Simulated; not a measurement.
A geometry optimisation was started from the structure below. [disiloxane]+ (intended: bonds 6 H–Si, 2 O–Si), torsions set: Si1-O2-Si3-H7 = 60 deg, H4-Si1-O2-Si3 = 60 deg.

```xyz
9

Si     1.5623     0.0565     0.3435
O     -0.0125     0.2702     0.0273
Si    -1.5660    -0.0207    -0.3303
H      2.0977    -0.5813    -0.8563
H      2.1484     1.3730     0.5843
H      1.6652    -0.7989     1.5233
H     -2.1056    -0.8891     0.7133
H     -1.5295    -0.6741    -1.6359
H     -2.2599     1.2645    -0.3689
```
Charge +1, spin multiplicity 2.

Task: Describe the outcome of relaxing it with PBE0/def2-TZVP, unrestricted as run.

Result: After 22 energy evaluations the energy has fallen by 24.86 kJ/mol and the intended bonds are there. The end point (Cs): first-order saddle, 67i cm⁻¹. The set torsions now read 19, 100°. The lowest imaginary mode moves mainly H4, H8, H5, H9, H7. The symmetry of the start probably held the run here.
Displaced along the imaginary mode, the structure relaxes by a further 1.89 kJ/mol and now the bonds are those of the previous point (now against before: another conformation or arrangement). The end point (C2): minimum. The set torsions now read -19, 96°.

Final geometry:
```xyz
9

Si     1.5855     0.1082     0.4195
O      0.0364     0.1347    -0.1876
Si    -1.5932    -0.1185    -0.4071
H      2.0752    -1.0223    -0.4796
H      2.2551     1.3709     0.0452
H      1.5835    -0.3004     1.8370
H     -2.0471    -1.2941     0.3599
H     -1.8845    -0.0589    -1.8544
H     -2.0334     1.1797     0.2622
```

Another start of this set ends 14.03 kJ/mol lower at this level (H4OSi2 + H2, closest contact Si···H 2.04 Å; Cs). At the end point <S²> = 0.76. Bonds are judged by distance (1.2 times the sum of covalent radii, 1.32 for bridging hydrogen, 1.5 where pieces are held stiffly; atoms across a flat four-ring of two O, N, S or halogen bridges, and doubly bridged s-block atoms, are not joined).
